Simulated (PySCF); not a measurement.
Symmetry of computed structures. Theory: B3LYP/def2-SVPD in PySCF (dipole) on a GFN2-xTB geometry, gas phase. The symmetry is that of the one conformer found, every atom within 0.08 Å of its image; none is proved a minimum here.

Problem. Point group, rotor type and polarity of `[CH2:1]=[CH:2][O:3][CH:4]=[O:5]` with C1–C2–O3–C4 180°, C2–O3–C4–O5 0°?

Solution. Cs; near-prolate asymmetric top; symmetry number 1; 2 operations, which sort the 9 atoms into 9 sets; dipole 1.88 D, in the ab plane, which is the mirror; A, B, C = 21108, 3183, 2766 MHz; heavy atoms equivalent by symmetry: none.

Problem. `[CH:1]#[C:2][c:3]1[cH:4][cH:5][s:6][c:7]1[C:8](=[O:9])[Cl:10]` with S6–C7–C8–O9 180°: symmetry, top, dipole?

Solution. Cs; asymmetric top; symmetry number 1; 2 operations, which sort the 13 atoms into 13 sets; dipole 4.18 D, in the ab plane, which is the mirror; A, B, C = 1347, 981.8, 567.9 MHz; heavy atoms equivalent by symmetry: none.

Problem. What symmetry has `[CH2:1]=[CH:2][P:3]([CH3:4])([CH3:5])=[S:6]` with C1–C2–P3–C4 126°?

Solution. Cs; asymmetric top; symmetry number 1; 2 operations, which sort the 15 atoms into 11 sets; dipole 4.59 D, in the ab plane, which is the mirror; A, B, C = 2346, 2166, 1629 MHz; heavy atoms equivalent by symmetry: C4/C5.

Problem. Point group, rotor type and polarity of `[CH3:1]/[CH:2]=[P:3]/[CH2:4][S:5][CH3:6]` with C2–P3–C4–S5 -45°, P3–C4–S5–C6 -64°?

Solution. C1; near-prolate asymmetric top; symmetry number 1; this conformer is chiral (no improper operation); dipole 0.67 D; A, B, C = 3805, 1272, 1165 MHz.

Timing: 4 timed runs behind this (TDDFT B3LYP/def2-SVPD; inputs of 9 to 15 atoms) took 8.5 to 56 s of wall time each, on one thread of Arm Neoverse V1 or Intel Xeon Platinum 8488C (where recorded). Some hosts were shared, so the times are rough.
